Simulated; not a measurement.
Charge is removed step by step from the 6d level of neutral tennessine, starting from [Rn] 5f14 6d10 7s2 7p5. Method: scalar-relativistic Kohn-Sham, r2SCAN, spin-unpolarised, spherical densities, finite nucleus; meta-GGA in the generalised Kohn-Sham scheme; Fermi nuclear charge, rms radius 6.13 fm (estimated from 0.836 A^(1/3) + 0.57 fm); computed with a radial shooting solver on a logarithmic mesh with Libxc functionals.

removed (e)  E - E(0) (eV)  eigenvalue (eV)  E minus straight line (eV)
0                    0.000          -32.058                       0.000
0.25                 8.362          -34.894                      -1.104
0.5                 17.445          -37.828                      -1.487
0.75                27.272          -40.849                      -1.126
1                   37.863          -43.949                       0.000

Removing the whole electron costs 37.863 eV by Delta-SCF, against 32.058 eV from minus the eigenvalue at the starting occupation. Slater's transition state (half an electron removed) gives 37.828 eV. Integrating minus the eigenvalue over the occupation (Janak's theorem) gives 37.886 eV. In this scalar-relativistic scheme the density is built from large components alone, so the theorem holds only approximately. The mean slope of the eigenvalue, de/dn, is 11.9 eV per electron.

Timing: 5 timed runs behind this needed 0.17 to 0.19 s of wall time each (median 0.19 s), on one thread (processor not recorded).
